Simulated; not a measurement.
All-electron atom: Md XLVIII in [Kr] 4d10 4f8. All-electron calculation, scalar-relativistic Kohn-Sham, PBE, spin-polarised, spherical densities, finite nucleus; open shells are filled with parallel spins first (spin-orbit coupling, left out, can overturn this in heavy ions); Fermi nuclear charge, rms radius 5.89 fm (estimated from 0.836 A^(1/3) + 0.57 fm). Program: a radial shooting solver on a logarithmic mesh with Libxc functionals.

X-ray form factor f0, the Fourier transform of the density (f0(0) = 54):

sin(theta)/lambda (1/angstrom),f0 (electrons)
0.05,53.950
0.1,53.800
0.15,53.551
0.2,53.206
0.25,52.767
0.3,52.238
0.4,50.925
0.5,49.308
0.6,47.434
0.8,43.131
1,38.455
1.25,32.693
1.5,27.559
2,20.136

The run behind this needed 0.21 s (wall time) on one thread (processor not recorded).
